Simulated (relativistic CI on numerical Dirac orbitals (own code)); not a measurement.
Method of calculation: Dirac-Coulomb-Breit CI, KLI orbitals optimised for each configuration, model QED (radiative potential, 1s self-energy scaled to tabulated hydrogen-like ionisation energies), unscaled Slater integrals (own radial code, finite nucleus).

Configurations in the expansion (outside the closed core [Ar] 3d10): 4s2.4p6.4d10.4f12, 4s2.4p6.4d9.4f13, 4s2.4p6.4d10.4f11.5s, 4s2.4p6.4d8.4f14, 4s2.4p6.4d10.4f10.5s2, 4s2.4p6.4d10.4f11.5p, 4s2.4p5.4d10.4f13, 4s2.4p6.4d10.4f10.5s.5p, 4s2.4p6.4d10.4f11.5d, 4s2.4p6.4d9.4f12.5s, 4s2.4p6.4d10.4f10.5p2, 4s2.4p6.4d10.4f10.5s.5d, 4s2.4p6.4d9.4f11.5s2, 4s2.4p4.4d10.4f14, 4s.4p6.4d10.4f13, 4s2.4p6.4d8.4f13.5s, 4s2.4p6.4d10.4f11.5f, 4s2.4p6.4d9.4f12.5p, 4s2.4p5.4d9.4f14, 4s2.4p6.4d10.4f11.6s, 4s2.4p6.4d10.4f11.5g, 4s2.4p6.4d10.4f11.6p, 4s2.4p6.4d8.4f13.5d, 4s2.4p5.4d10.4f12.5s, 4s2.4p6.4d10.4f11.6d, 4p6.4d10.4f14, 4s.4p6.4d9.4f14, 4s2.4p6.4d10.4f11.7s, 4s2.4p4.4d10.4f13.5s, 4s.4p6.4d10.4f12.5s, 4s.4p5.4d10.4f14, 4s.4p5.4d10.4f13.5s, 4p6.4d10.4f13.5s, 4s.4p6.4d10.4f12.6s, 4p6.4d10.4f13.5p. Levels of other configurations are missing.

At this charge energies of transitions that change n are usually good to better than 1 %, and those within a shell (Δn = 0) to a few per cent.

Outline of the computed level scheme of Lr XLVI. Lowest level of each configuration: 4s2.4p6.4d10.4f12 3H_6 at 0.000 eV; 4s2.4p6.4d10.4f11.5s 5I°_8 at 336.721 eV.

Some strong electric-dipole decays among the lowest 45 levels: 4s2.4p6.4d10.4f11.5s 3D°_1 → 4s2.4p6.4d10.4f12 1D_2 (4.0e+07 s⁻¹); 4s2.4p6.4d10.4f11.5s 3D°_1 → 4s2.4p6.4d10.4f12 3P_0 (2.7e+07 s⁻¹); 4s2.4p6.4d10.4f11.5s 3P°_2 → 4s2.4p6.4d10.4f12 1D_2 (2.3e+07 s⁻¹); 4s2.4p6.4d10.4f11.5s 3F°_3 → 4s2.4p6.4d10.4f12 1D_2 (2.2e+07 s⁻¹); 4s2.4p6.4d10.4f11.5s 3I°_6 → 4s2.4p6.4d10.4f12 3H_5 (1.3e+07 s⁻¹); 4s2.4p6.4d10.4f11.5s 1H°_5 → 4s2.4p6.4d10.4f12 3F_4 (1.1e+07 s⁻¹); 4s2.4p6.4d10.4f11.5s 3H°_6 → 4s2.4p6.4d10.4f12 3H_6 (9.3e+06 s⁻¹); 4s2.4p6.4d10.4f11.5s 3F°_4 → 4s2.4p6.4d10.4f12 1G_4 (7.5e+06 s⁻¹).

LS names give the leading component of a level, which can be under half, so a name can repeat, a term be missing and a line seem to break the LS rules.

Timing: the calculation behind this took 10 s of wall time on one thread (processor not recorded).
